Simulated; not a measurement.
Input (CCSD(T)/aug-cc-pV(D+d)Z):
A basis named .json is the Basis Set Exchange file of that set.

Input:
```yaml
crystal:
  periodic: [false, false, false]
  atoms:
    - {symbol: Si, position_ang: [-0.96272697, 0.01639356, -0.05969868]}
    - {symbol: Cl, position_ang: [0.98761079, -0.01681728, 0.06124173]}
    - {symbol: H, position_ang: [-1.63462977, 1.31893689, -0.08644145]}
    - {symbol: H, position_ang: [-1.67657612, -1.26255284, -0.11888637]}
basis:
  gaussian:
    orbitals: aug-cc-pV_D+d_Z.json
total_charge: 1
magnetization: {spin_polarized: false}
correlation: {method: ccsd_t, electrons: outside_noble_gas}
```

Output:

```
Functional definition: HF
integrals: 0.07 GiB planned
814 factors; integrals over basis functions are off by at most 6.2e-4 eV
mean field: 0.21 GiB planned
mean field evaluation 1: about -20388.8882 eV, gradient 2.2e1 eV
mean field evaluation 2: about -20388.8891 eV, gradient 2.2e1 eV
mean field evaluation 4: about -20390.5023 eV, gradient 1.6e0 eV
mean field evaluation 8: about -20390.5143 eV, gradient 4.5e-5 eV
mean field evaluation 16: about -20390.5137 eV, gradient 3.6e-1 eV
mean field -20390.51431466 eV, -749.3375798768 hartree, gradient 1.7e-6 eV, S^2 0.000000; 0 other end points of the search recorded, 0 dependent functions left out
10 core orbitals not correlated
reference -20390.51431466 eV, -749.3375798768 hartree; 6, 6 occupied and 66, 66 virtual orbitals, 814 factors
second order -6.26086796 eV of doubles, -0.00000000 eV of singles
coupled cluster: 0.19 GiB planned
cycle   1  -6.84921463 eV  change   -5.9e-1 eV  update   6.5e-2
cycle   2  -7.06156174 eV  change   -2.1e-1 eV  update   2.1e-2
cycle   3  -7.10131671 eV  change   -4.0e-2 eV  update   1.1e-2
cycle   4  -7.09822758 eV  change    3.1e-3 eV  update   4.0e-3
cycle   5  -7.09747776 eV  change    7.5e-4 eV  update   1.3e-3
cycle   6  -7.09761646 eV  change   -1.4e-4 eV  update   4.1e-4
cycle   7  -7.09766599 eV  change   -5.0e-5 eV  update   1.2e-4
cycle   8  -7.09768316 eV  change   -1.7e-5 eV  update   3.6e-5
cycle   9  -7.09767681 eV  change    6.4e-6 eV  update   1.0e-5
perturbative correction -0.21393551 eV, -0.0078619849 hartree
Total energy: -20397.82592698 eV, -749.6062766735 hartree
```
